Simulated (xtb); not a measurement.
xtb input (GFN2-xTB) for CdI₂ in a triplet state, which bends on optimisation (the ground state is a linear closed-shell singlet):

```bash
xtb mol.xyz --gfn 2 --ohess tight --chrg 0 --uhf 2
```
mol.xyz:
```
3

Cd     0.01273229    -0.03967304    -0.03496870
I     -0.22537519     2.03504348    -1.63488647
I      0.24418266    -2.03001855     1.68037438
```

Output:

```
-----------------------------------------------------------
     |                   =====================                   |
     |                           x T B                           |
     |                   =====================                   |
     |                         S. Grimme                         |
     |          Mulliken Center for Theoretical Chemistry        |
     |                    University of Bonn                     |
      -----------------------------------------------------------

   xtb is free software: you can redistribute it and/or modify it under
   the terms of the GNU Lesser General Public License as published by
   the Free Software Foundation, either version 3 of the License, or
   (at your option) any later version.

   xtb is distributed in the hope that it will be useful,
   but WITHOUT ANY WARRANTY; without even the implied warranty of
   MERCHANTABILITY or FITNESS FOR A PARTICULAR PURPOSE.  See the
   GNU Lesser General Public License for more details.

   Cite this work as:
   * C. Bannwarth, E. Caldeweyher, S. Ehlert, A. Hansen, P. Pracht,
     J. Seibert, S. Spicher, S. Grimme, WIREs Comput. Mol. Sci., 2020, 11,
     e01493. DOI: 10.1002/wcms.1493

   for GFN2-xTB:
   * C. Bannwarth, S. Ehlert and S. Grimme., J. Chem. Theory Comput., 2019,
     15, 1652-1671. DOI: 10.1021/acs.jctc.8b01176
   for GFN1-xTB:
   * S. Grimme, C. Bannwarth, P. Shushkov, J. Chem. Theory Comput., 2017,
     13, 1989-2009. DOI: 10.1021/acs.jctc.7b00118
   for GFN0-xTB:
   * P. Pracht, E. Caldeweyher, S. Ehlert, S. Grimme, ChemRxiv, 2019, preprint.
     DOI: 10.26434/chemrxiv.8326202.v1
   for GFN-FF:
   * S. Spicher and S. Grimme, Angew. Chem. Int. Ed., 2020, 59, 15665-15673.
     DOI: 10.1002/anie.202004239

   for ALPB and GBSA implicit solvation:
   * S. Ehlert, M. Stahn, S. Spicher, S. Grimme, J. Chem. Theory Comput.,
     2021, 17, 4250-4261. DOI: 10.1021/acs.jctc.1c00471

   for ddCOSMO and CPCM-X implicit solvation:
   * M. Stahn, S. Ehlert, S. Grimme, J. Phys. Chem. A,
     2023, XX, XXXX-XXXX. DOI: 10.1021/acs.jpca.3c04382

   for DFT-D4:
   * E. Caldeweyher, C. Bannwarth and S. Grimme, J. Chem. Phys., 2017,
     147, 034112. DOI: 10.1063/1.4993215
   * E. Caldeweyher, S. Ehlert, A. Hansen, H. Neugebauer, S. Spicher,
     C. Bannwarth and S. Grimme, J. Chem. Phys., 2019, 150, 154122.
     DOI: 10.1063/1.5090222
   * E. Caldeweyher, J.-M. Mewes, S. Ehlert and S. Grimme, Phys. Chem. Chem. Phys.
     2020, 22, 8499-8512. DOI: 10.1039/D0CP00502A

   for sTDA-xTB:
   * S. Grimme and C. Bannwarth, J. Chem. Phys., 2016, 145, 054103.
     DOI: 10.1063/1.4959605

   in the mass-spec context:
   * V. Asgeirsson, C. Bauer and S. Grimme, Chem. Sci., 2017, 8, 4879.
[...]
     2  53 I    1.151 --     1 Cd   0.619     3 I    0.532
     3  53 I    1.151 --     1 Cd   0.619     2 I    0.532
 ---------------------------------------------------------------------------

Topologies differ in total number of bonds
Writing topology from bond orders to xtbtopo.mol

molecular dipole:
                 x           y           z       tot (Debye)
 q only:        0.059      -0.729      -0.888
   full:        0.135      -1.664      -2.027       6.675
molecular quadrupole (traceless):
                xx          xy          yy          xz          yz          zz
 q only:        0.292       0.141      -0.731      -0.349       3.218       0.438
  q+dip:        3.520       0.787      -3.215      -0.942       8.081      -0.305
   full:        4.330       0.844      -3.263      -0.783       6.265      -1.067

           -------------------------------------------------
          |                Geometry Summary                 |
           -------------------------------------------------

      molecular mass/u    :      366.2205016
   center of mass at/Å    :        0.0070194       0.0313672       0.0557758
  moments of inertia/u·Å² :        0.5133082E+03   0.7505045E+03   0.1263813E+04
rotational constants/cm⁻¹ :        0.3284115E-01   0.2246173E-01   0.1333871E-01

           -------------------------------------------------
          |               Frequency Printout                |
           -------------------------------------------------
 projected vibrational frequencies (cm⁻¹)
eigval :       -0.00    -0.00    -0.00    -0.00     0.00     0.00
eigval :       75.03    83.97   127.39
 reduced masses (amu)
   1:121.74   2:119.48   3:126.17   4:114.76   5:126.85   6:124.95   7:124.79   8:120.94
   9:118.98
 IR intensities (km·mol⁻¹)
   1:  0.16   2:  0.31   3:  0.50   4:  2.64   5:  1.00   6:  0.48   7:  1.16   8:  1.93
   9:  3.83
 Raman intensities (Ä⁴*amu⁻¹)
   1:  0.00   2:  0.00   3:  0.00   4:  0.00   5:  0.00   6:  0.00   7:  0.00   8:  0.00
   9:  0.00
 output can be read by thermo (or use thermo option).
 writing <g98.out> molden fake output.
 recommended (thermochemical) frequency scaling factor: 1.0
           -------------------------------------------------
          |             Thermodynamic Functions             |
           -------------------------------------------------

c2v symmetry found (for desy threshold:  0.10E+00) used in thermo

          ...................................................
          :                      SETUP                      :
          :.................................................:
          :  # frequencies                           3      :
          :  # imaginary freq.                       0      :
          :  linear?                             false      :
          :  only rotor calc.                    false      :
          :  symmetry                              c2v      :
          :  rotational number                       2      :
          :  scaling factor                  1.0000000      :
          :  rotor cutoff                   50.0000000 cm⁻¹ :
          :  imag. cutoff                  -20.0000000 cm⁻¹ :
          :.................................................:

    mode    ω/cm⁻¹     T·S(HO)/kcal·mol⁻¹    T·S(FR)/kcal·mol⁻¹   T·S(vib)
Note: The following floating-point exceptions are signalling: IEEE_DENORMAL
normal termination of xtb
   ------------------------------------------------------------------------
       1     75.03    -1.19766 ( 83.52%)    -0.93625 ( 16.48%)    -1.15459
       2     83.97    -1.13171 ( 88.83%)    -0.90288 ( 11.17%)    -1.10616
       3    127.39    -0.88998 ( 97.68%)    -0.77944 (  2.32%)    -0.88742
   ------------------------------------------------------------------------

   temp. (K)  partition function   enthalpy   heat capacity  entropy
                                   cal/mol     cal/K/mol   cal/K/mol   J/K/mol
 298.15  VIB   21.5                 1401.160      5.562     10.559
         ROT  0.843E+06              888.752      2.981     30.096
         INT  0.181E+08             2289.913      8.543     40.655
         TR   0.678E+28             1481.254      4.968     43.567
         TOT                        3771.1665    13.5112    84.2228   352.3882

       T/K    H(0)-H(T)+PV         H(T)/Eh          T*S/Eh         G(T)/Eh
   ------------------------------------------------------------------------
    298.15    0.600974E-02    0.666219E-02    0.400170E-01   -0.333548E-01
   ------------------------------------------------------------------------

         :::::::::::::::::::::::::::::::::::::::::::::::::::::
         ::                  THERMODYNAMIC                  ::
         :::::::::::::::::::::::::::::::::::::::::::::::::::::
         :: total free energy          -8.259567313995 Eh   ::
         ::.................................................::
         :: total energy               -8.226212536060 Eh   ::
         :: zero point energy           0.000652453553 Eh   ::
         :: G(RRHO) w/o ZPVE           -0.034007231488 Eh   ::
         :: G(RRHO) contrib.           -0.033354777936 Eh   ::
         :::::::::::::::::::::::::::::::::::::::::::::::::::::

optimized geometry written to: xtbopt.xyz

           -------------------------------------------------
          | TOTAL ENERGY               -8.226212536060 Eh   |
          | TOTAL ENTHALPY             -8.219550346225 Eh   |
          | TOTAL FREE ENERGY          -8.259567313995 Eh   |
          | GRADIENT NORM               0.000007072516 Eh/α |
          | HOMO-LUMO GAP               7.727805041233 eV   |
           -------------------------------------------------

------------------------------------------------------------------------
------------------------------------------------------------------------
 total:
 SCF:
 ANC optimizer:
 analytical hessian:
```
